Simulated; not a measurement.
Reactions of `F[Si]1(Cl)CO1`.

Isolated molecules relaxed with PBE0-D4/def2-TZVP; ΔE leaves out vibrations. CCSD(T)/CBS adds triple-zeta CCSD(T) − MP2 to the extrapolated MP2 energy (def2 sets, frozen cores). This one scheme is used for every species, atoms too. Functionals use def2-TZVPP. Open shells (•) are unrestricted, without spin–orbit coupling. Spin–orbit coupling would lower the free atoms: a little for C, Cl, F, O, Si. For Se outer-core shells are correlated without core-valence functions, so the limit isn't a true one: a few kJ/mol of doubt a bond, and 10 to 20 or more in all where bonds break to atoms. Scalar relativity is left out up to krypton. Each species was taken in one conformer, which may not be the lowest.

```csv
reaction,CCSD/CBS(def2) (kcal/mol),ωB97X-V (kcal/mol),B2PLYP (kcal/mol),r2SCAN-D4 (kcal/mol)
`F[Si]1(Cl)CO1` + H₂ → `F[SiH]1CO1` + HCl,16.9,17.5,17.0,19.5
`F[Si]1(Cl)CO1` + H₂Se → `F[Si]1([SeH])CO1` + HCl,7.1,7.6,7.7,7.3
`F[Si]1(Cl)CO1` + H–F → `F[Si]1(F)CO1` + HCl,-10.8,-10.7,-11.6,-10.6
`F[Si]1(Cl)CO1` + `O[SiH3]` → `[SiH3]O[Si]1(Cl)CO1` + H–F,2.0,3.5,4.1,4.1
`F[Si]1(Cl)CO1` + `[NH2][AlH2]` → `[AlH2][NH][Si]1(Cl)CO1` + H–F,12.9,13.9,15.1,14.7
`F[Si]1(Cl)CO1` + CH₃OH → `CO[Si]1(Cl)CO1` + H–F,6.4,7.1,7.6,7.6
`F[Si]1(Cl)CO1` + NH₃ → `N[Si]1(Cl)CO1` + H–F,14.6,15.3,16.1,16.0
`F[Si]1(Cl)CO1` → C• + Cl• + F• + 2 H• + O• + Si•,650.5,664.7,653.0,667.3
`F[Si]1(Cl)CO1` + H₂O → `O[Si]1(F)CO1` + HCl,-3.8,-3.7,-4.3,-3.3
`F[Si]1(Cl)CO1` → `FC1(Cl)O[SiH2]1`,87.1,81.8,84.6,82.7
```

Problem. Give the CCSD(T)/CBS values in the same order. (Best estimate.)

Solution. The program gave: 17.8, 6.7, -10.1, 1.9, 12.2, 5.9, 14.3, 664.2, -3.3, 85.8 kcal/mol.

Largest T1 diagnostic: 0.014, for `FC1(Cl)O[SiH2]1`.

Wall times of runs on species here (2 to 11 atoms): PBE0-D4/def2-TZVPP single point (19 runs), 0.05 to 4.8 s each; wB97X-V/def2-TZVPP single point (19 runs), 0.15 to 11 s each; PBE0-D4/def2-TZVP relaxation (19 runs), 0.15 s to 1.9 min each; CCSD(T)/def2-TZVPP single point (19 runs), 0.1 s to 6.2 min each. They ran on 2 to 4 threads of various AMD EPYC, Arm Neoverse and Intel Xeon processors (where recorded). Some hosts were shared with other jobs. The program was a development build.
